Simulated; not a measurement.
Species: CHBrClF, charge 0, singlet. CHBrClF ((S)-bromo-chloro-fluoromethane, SMILES [C@@H](Cl)(F)Br).
B3LYP-D3(BJ)/def2-TZVP minimum from the program:
```xyz
5

F     -0.6997     1.5960    -0.5714
C     -0.5565     0.5703     0.2909
Cl    -1.8691    -0.5920     0.0591
Br     1.2000    -0.2474     0.0309
H     -0.5906     0.9379     1.3103
```
Charge 0, spin multiplicity 1.

Atomisation energy term by term, kcal/mol (programs: the program). UHF or UKS for unpaired electrons; spin-orbit terms are left out. Correlated methods leave the cores frozen (noble-gas shells, and filled d and f shells in the p block). No relativity. CBS(X,Y): correlation extrapolated as X^-3, Hartree-Fock from the larger set. A bracket is a step between two methods taken in the basis named. Where a partner has so few electrons that a lower coupled-cluster level is exact, that level stands in. Spin-orbit terms, left out, reach several kcal/mol for Br and I, and more for heavier atoms.

```tsv
term	basis	kcal/mol
Hartree-Fock	def2-QZVPP	236.53
CCSD correlation	CBS(def2-TZVPP,def2-QZVPP)	116.53
(T)	CBS(def2-TZVPP,def2-QZVPP)	11.93
CCSDT(Q) - CCSD(T)	def2-SVP	0.55
minus zero-point energy	B3LYP-D3(BJ)/def2-TZVP, harmonic	-13.04
sum: D0		352.5
```
